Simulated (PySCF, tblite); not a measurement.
Isomers of C6H8ClFO. Computed values, GFN2-xTB/tblite, gas phase, harmonic and unscaled. This tight-binding method is rough: wavenumbers can miss measured ones by several per cent, in bad cases by 10 to 20. One conformer each.

Electronic energies: PBE0/pcSseg-1 single points on the GFN2-xTB geometries (PySCF, gas phase).

```json
{"SMILES": "F[C@H]1C=C(CCl)COC1", "electronic energy, lowest = 0 (kJ/mol)": "83.5"}
{"SMILES": "C=CC[C@](C)(F)C(=O)Cl", "electronic energy, lowest = 0 (kJ/mol)": "48.6"}
{"SMILES": "CC(C)/C(Cl)=C/C(=O)F", "electronic energy, lowest = 0 (kJ/mol)": "0.0"}
```

Task: How do GFN2-xTB zero-point energies change the relative energies?

Result: 
```tsv
SMILES	ZPE (kJ/mol)	of it from modes above 1550 cm⁻¹	electronic (kJ/mol)	with ZPE, lowest = 0 (kJ/mol)	lowest mode (cm⁻¹)	rings
CC(C)/C(Cl)=C/C(=O)F	334.1	166.2	0.0	0.0	35	0
C=CC[C@](C)(F)C(=O)Cl	330.0	167.3	48.6	44.5	24	0
F[C@H]1C=C(CCl)COC1	337.9	151.6	83.5	87.3	41	1
```

The zero-point energies span 7.9 kJ/mol, from `C=CC[C@](C)(F)C(=O)Cl` to `F[C@H]1C=C(CCl)COC1`. The order is unchanged.

Task: And how do the electronic energies of GFN2-xTB itself compare?

Result: `CC(C)/C(Cl)=C/C(=O)F` 0.0; `C=CC[C@](C)(F)C(=O)Cl` 61.1; `F[C@H]1C=C(CCl)COC1` 22.6 kJ/mol, lowest = 0. Against the energies above, taken from the same isomer `CC(C)/C(Cl)=C/C(=O)F`, the largest difference is 60.9 kJ/mol.

Wall-clock times with 17 atoms in the input: PBE0/pcSseg-1 NMR shielding in PySCF (3 runs), 33 to 60 s each. They ran on one thread of various Arm Neoverse processors. The times give a sense of scale. The hosts were shared with other jobs.
